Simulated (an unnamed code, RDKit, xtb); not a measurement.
Molecule: aminomethylgermylmethanamine, C2H10GeN2, charge 0, multiplicity 1. SMILES: [CH2](N)[GeH2][CH2]N

Atoms: N1, C2, Ge3, C4, N5, H6, H7, H8, H9, H10, H11, H12, H13, H14, H15. Bonds: N1-C2, N1-H6, N1-H7, C2-Ge3, C2-H8, C2-H9, Ge3-C4, Ge3-H10, Ge3-H11, C4-N5, C4-H12, C4-H13, N5-H14, N5-H15.

Optimised bond lengths (Å) and angles (degrees) at several levels: GFN-FF with xtb; UFF with RDKit; HF/def2-TZVP with the unnamed code; PBE/def2-TZVP with the unnamed code; r2SCAN/def2-TZVP with the unnamed code.

| coordinate | GFN-FF | UFF | HF/def2-TZVP | PBE/def2-TZVP | r2SCAN/def2-TZVP |
|---|---|---|---|---|---|
| N1-C2 | 1.446 | 1.457 | 1.459 | 1.469 | 1.466 |
| N1-H6 | 1.014 | 1.046 | 0.999 | 1.023 | 1.015 |
| N1-H7 | 1.014 | 1.046 | 0.998 | 1.022 | 1.014 |
| C2-Ge3 | 1.967 | 1.949 | 1.978 | 1.988 | 1.971 |
| C2-H8 | 1.092 | 1.112 | 1.090 | 1.109 | 1.102 |
| C2-H9 | 1.091 | 1.111 | 1.084 | 1.101 | 1.093 |
| Ge3-C4 | 1.967 | 1.949 | 1.978 | 1.988 | 1.971 |
| Ge3-H10 | 1.534 | 1.550 | 1.541 | 1.552 | 1.538 |
| C2-N1-H6 | 111.5 | 107.6 | 111.5 | 110.7 | 110.8 |
| C2-N1-H7 | 110.5 | 108.0 | 112.1 | 110.9 | 110.9 |
